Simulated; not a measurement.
Values are calculated unless marked as measured or tabulated.
Md49+, 52 electrons, occupied as [Kr] 4d10 4f6.

Level of theory: non-relativistic Kohn-Sham, LDA (Slater exchange, Perdew-Wang correlation), spin-unpolarised, spherical densities, point nucleus; relativity is left out, which matters for an element this heavy (a radial shooting solver on a logarithmic mesh with Libxc functionals).

Energy parts (hartree):
total: -30480.5231
kinetic: 30475.3924
electron-nucleus: -67831.3898
Hartree: 7278.6862
exchange-correlation: -403.2119

Orbitals (lengths in bohr, moments of r in powers of bohr):
[
 {"orbital": "1s", "occ.": "2", "eigenvalue (hartree)": "-4559.910", "<r^4>": "2.252e-07"},
 {"orbital": "2s", "occ.": "2", "eigenvalue (hartree)": "-872.2897", "<r^4>": "0.00003464"},
 {"orbital": "2p", "occ.": "6", "eigenvalue (hartree)": "-849.2470", "<r^4>": "0.00002134"},
 {"orbital": "3s", "occ.": "2", "eigenvalue (hartree)": "-284.2081", "<r^4>": "0.001047"},
 {"orbital": "3p", "occ.": "6", "eigenvalue (hartree)": "-272.8778", "<r^4>": "0.0008958"},
 {"orbital": "3d", "occ.": "10", "eigenvalue (hartree)": "-251.7555", "<r^4>": "0.0005568"},
 {"orbital": "4s", "occ.": "2", "eigenvalue (hartree)": "-125.3016", "<r^4>": "0.01560"},
 {"orbital": "4p", "occ.": "6", "eigenvalue (hartree)": "-119.9151", "<r^4>": "0.01525"},
 {"orbital": "4d", "occ.": "10", "eigenvalue (hartree)": "-110.0078", "<r^4>": "0.01393"},
 {"orbital": "4f", "occ.": "6", "eigenvalue (hartree)": "-96.87292", "<r^4>": "0.01012"},
 {"orbital": "5s", "occ.": "0", "eigenvalue (hartree)": "-70.33509", "<r^4>": "0.1326"},
 {"orbital": "5p", "occ.": "0", "eigenvalue (hartree)": "-67.71917", "<r^4>": "0.1367"}
]

The highest occupied level is 4f at -2636.0 eV. Virial ratio -V/T = 2.00017. The electron density at the nucleus is 7.445e+05 e/bohr^3. The density falls to 0.001 e/bohr^3 at r = 0.87 bohr. Summed over all electrons, <r^2> = 2.702 bohr^2, which gives a Langevin (diamagnetic) susceptibility term of -2.14 x 10^-6 cm^3/mol. For comparison, the ionisation energy in NIST's Atomic Spectra Database is 2580 eV (theoretical). In exact Kohn-Sham theory the highest level is minus the ionisation energy, but local and semilocal functionals leave it too shallow, through self-interaction and a potential that decays too fast; potentials with the right tail come closer.

Beside tabulated values, note that spin-unpolarised runs miss the spin-polarisation part of the exchange energy of open shells.

The calculation behind this took 0.08 s (wall time) on one thread (processor not recorded).
